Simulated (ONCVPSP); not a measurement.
## Logarithmic derivatives: Am (Z = 95), ONCV

- Element: Am
- Generator: ONCVPSP 4.0.1
- Type: optimised norm-conserving Vanderbilt (ONCV)
- Functional: PBEsol
- Relativity: scalar-relativistic
- Frozen core: [Xe] 4f14 5d10
- Valence charge: 17
- Reference configuration: 5f6 6s2 6p6 6d1 7s2
- Partial waves: 6s+7s: rc 2.10 bohr, ncon 4, nbas 7, qcut 5 1/bohr, 2 projectors; 6p: rc 2.25 bohr, ncon 3, nbas 7, qcut 5.3 1/bohr, 2 projectors, debl 2 Ha; 6d: rc 2.75 bohr, ncon 5, nbas 9, qcut 4 1/bohr, 2 projectors, debl 2.2 Ha; 5f: rc 1.15 bohr, ncon 4, nbas 7, qcut 8.7 1/bohr, 1 projector
- Local potential: polynomial inside 0.90 bohr (lpopt 3, dvloc0 2 Ha)
- Core correction: polynomial model core, fcfact 0.25

The phase is arctan(r·R′/R) of the radial function R(r), unwrapped; energies in Ha, scanned from -3 to 5 Ha. A pole is an energy at which the radial function vanishes at the test radius. The pseudo phase is shifted by a multiple of π to meet the all-electron one at the reference energy, and phase errors are pseudo minus all-electron; the curves can meet again beyond the range given. Levels narrower than the energy grid can be missing from the lists of poles.

Question: For each channel, where are the poles, and over which energies does the pseudopotential scatter like the atom?

Answer:

| channel | radius (bohr) | reference energy (Ha) | poles, all-electron | poles, pseudo | unbroken range about the reference energy with phases within 0.05 rad | phase error 1 Ha above the reference energy (rad) |
| --- | --- | --- | --- | --- | --- | --- |
| s | 2.13 | -0.16 | -1.64, 4.68 | -1.64, 4.37 | the whole range | -0.003 |
| p | 2.28 | -0.93 | -0.39 | -0.39, 4.95 | the whole range | -0.000 |
| d | 2.78 | -0.08 | 0.56, 4.14 | 0.56, 4.15 | below 1.4 | -0.002 |
| f | 1.17 | -0.22 | 3.18 | 3.31 | the whole range | +0.002 |

Note: ghosts flagged at negative energy: s at -272.7 eV, p at -82.0 eV, f at -22347.1 eV; GHOST(+) flagged for d at 38.9 eV. A true bound ghost makes a file unfit for plane-wave use.

Phases in the s channel:

```json
{"E (Ha)": "-2.98", "all-electron": "1.099", "pseudo": "1.099"}
{"E (Ha)": "-2.54", "all-electron": "0.596", "pseudo": "0.596"}
{"E (Ha)": "-2.10", "all-electron": "-1.171", "pseudo": "-1.171"}
{"E (Ha)": "-1.66", "all-electron": "-1.564", "pseudo": "-1.564"}
{"E (Ha)": "-1.22", "all-electron": "-1.696", "pseudo": "-1.696"}
{"E (Ha)": "-0.78", "all-electron": "-1.791", "pseudo": "-1.791"}
{"E (Ha)": "-0.34", "all-electron": "-1.898", "pseudo": "-1.898"}
{"E (Ha)": "0.10", "all-electron": "-2.066", "pseudo": "-2.066"}
{"E (Ha)": "0.54", "all-electron": "-2.428", "pseudo": "-2.429"}
{"E (Ha)": "0.98", "all-electron": "-3.274", "pseudo": "-3.279"}
{"E (Ha)": "1.42", "all-electron": "-4.029", "pseudo": "-4.034"}
{"E (Ha)": "1.86", "all-electron": "-4.332", "pseudo": "-4.337"}
{"E (Ha)": "2.30", "all-electron": "-4.472", "pseudo": "-4.477"}
{"E (Ha)": "2.74", "all-electron": "-4.552", "pseudo": "-4.558"}
{"E (Ha)": "3.18", "all-electron": "-4.605", "pseudo": "-4.612"}
{"E (Ha)": "3.62", "all-electron": "-4.644", "pseudo": "-4.654"}
{"E (Ha)": "4.06", "all-electron": "-4.675", "pseudo": "-4.689"}
{"E (Ha)": "4.50", "all-electron": "-4.702", "pseudo": "-4.723"}
{"E (Ha)": "4.94", "all-electron": "-4.726", "pseudo": "-4.761"}
```

The phases are scanned on a grid, which can step over a narrow ghost, so a range of agreement may be shorter than given.

Run time: the ONCVPSP run behind this took 7.7 s of wall time on one thread (processor not recorded).
